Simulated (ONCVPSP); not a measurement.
**Before and after: ONCV potential for No (Z = 102)**

- Element: nobelium (No)
- Generator: ONCVPSP 4.0.1
- Type: optimised norm-conserving Vanderbilt (ONCV)
- Functional: LDA (Perdew-Wang 92)
- Relativity: fully relativistic
- Frozen core: [Xe] 4f14 5d10 5f13
- Valence charge: 11
- Reference configuration: 6s2 6p6 6d1 7s1 (charge +1)
- Partial waves: 6s+7s: rc 1.85 bohr, ncon 4, nbas 7, qcut 5.7 1/bohr, 3 projectors, debl 2.9 Ha; 6p: rc 2.20 bohr, ncon 4, nbas 7, qcut 7.2 1/bohr, 2 projectors, debl 0.5 Ha; 6d: rc 3.05 bohr, ncon 4, nbas 8, qcut 5.7 1/bohr, 2 projectors, debl 3.3 Ha
- Local potential: polynomial inside 1.40 bohr (lpopt 5, dvloc0 3 Ha)
- Core correction: Teter function, fcfact 4, rcfact 1.5

Open shells are filled in proportion to 2j + 1.

In the p channel the program set the typed energies aside and used -1.195, 0.250 Ha (j = l + 1/2; the other j can differ).

Change: core correction Teter function, fcfact 4, rcfact 1.36.

Cutoffs: the cutoffs (Ha) at which the residual kinetic energy of the hardest occupied pseudo-wave falls to 1 and 0.1 mHa per electron; they do not see the model core or the augmentation charge, which bear on the density cutoff. Errors are all-electron minus pseudo energies relative to the spin-unpolarised reference configuration.

What does the change do?

The potential gets neither clearly harder nor softer (14 Ha and 20 Ha → 14 Ha and 20 Ha); of the 4 tests that both files solve, the error grows in 2 and shrinks in 2 by more than 15 % and 0.3 meV (median size 9.4 → 11.4 meV); neither file shows a bound ghost. A model core, the more so a compact one, raises the density cutoff, which this test does not measure.

| quantity | base | changed |
| --- | --- | --- |
| cutoff, loose | 14 Ha | 14 Ha |
| cutoff, tight | 20 Ha | 20 Ha |
| bound ghosts | none | none |
| GHOST(+) flags under 300 eV | p3/2 at 187.1 eV, s at 268.3 eV | p3/2 at 187.1 eV, s at 268.3 eV |
| error for 6s2 6p6 6d1 7s2, meV [ΔE -8.11 eV] | +2.7 | +4.8 |
| error for 6s2 6p6 6d1 7s0, meV [ΔE 14.32 eV] | +5.1 | +12 |
| error for 6s2 6p6 6d0 7s0, meV [ΔE 33.63 eV] | -96 | -37 |
| error for 6s2 6p6 6d0 7s2, meV [ΔE -3.24 eV] | -14 | -11 |
| s: phases at 1.88 bohr within 0.05 rad from the reference energy up to (Ha; the scan ends near 5) | to the end of the scan | to the end of the scan |
| p3/2: phases at 2.23 bohr within 0.05 rad from the reference energy up to (Ha; the scan ends near 5) | to the end of the scan | to the end of the scan |
| p1/2: phases at 2.23 bohr within 0.05 rad from the reference energy up to (Ha; the scan ends near 5) | to the end of the scan | to the end of the scan |
| d5/2: phases at 3.10 bohr within 0.05 rad from the reference energy up to (Ha; the scan ends near 5) | 4.1 | 4.1 |
| d3/2: phases at 3.10 bohr within 0.05 rad from the reference energy up to (Ha; the scan ends near 5) | 4.0 | 4.0 |
| rms error of d²Exc/dni dnj with the model core, mHa | 4.34 | 5.43 |

Of two timed runs behind this, the shorter took 6.5 s of wall time and the longer 6.6 s, on one thread (processor not recorded).
